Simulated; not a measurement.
Q: Coulomb parameter of the 5d shell of the mercury ion Hg2+ in the model configuration [Xe] 4f14 5d9 6s1, as a second difference U = [E(n + 0.5) + E(n - 0.5) - 2 E(n)] / (0.5)^2 with all orbitals relaxed. "Bare": the charge of the atom changes with n. "Screened": the 6s shell takes up the change at fixed total charge, which measures U(5d,5d) + U(6s,6s) - 2 U(5d,6s). All-electron calculation, scalar-relativistic Kohn-Sham, SCAN, spin-unpolarised, spherical densities, finite nucleus; meta-GGA in the generalised Kohn-Sham scheme; Fermi nuclear charge, rms radius 5.4648 fm. Program: a radial shooting solver on a logarithmic mesh with Libxc functionals. Estimate both.

A: U(bare) = 13.389 eV, U(screened by 6s) = 0.918 eV, against the Slater integral F0(5d,5d) = 17.494 eV with frozen orbitals.

Timing: 5 timed runs behind this needed 0.13 s of wall time each, on one thread (processor not recorded).
